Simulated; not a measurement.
Results at the PBE0-D4/def2-TZVP geometry: LUMO energy (PBE/def2-TZVPP) -1.01 eV; HOMO–LUMO gap (PBE/def2-TZVPP) 4.96 eV; ideal-gas entropy at 298 K and 1 bar (rigid rotor, harmonic PBE0-D4/def2-TZVP) 344 J/(mol·K).

Each molecule was computed in one conformer, which needn't be the lowest.

(1) Which molecule gave them?
A. `BrC1BC1`
B. `CC/C=C\Br`
C. `FC1NBO1`
D. `NCS`

## Answers

(1) B. The others give `NCS`: -0.50, 5.16, 285; `FC1NBO1`: -0.75, 6.08, 285; `BrC1BC1`: -2.93, 3.11, 306.

Wall times of runs on species here: PBE0-D4/def2-TZVP vibrational analysis (4 runs), 53 s to 2.6 min each. They ran on 2 to 4 threads of various Arm Neoverse and Intel Xeon processors. Shared hosts; development build.
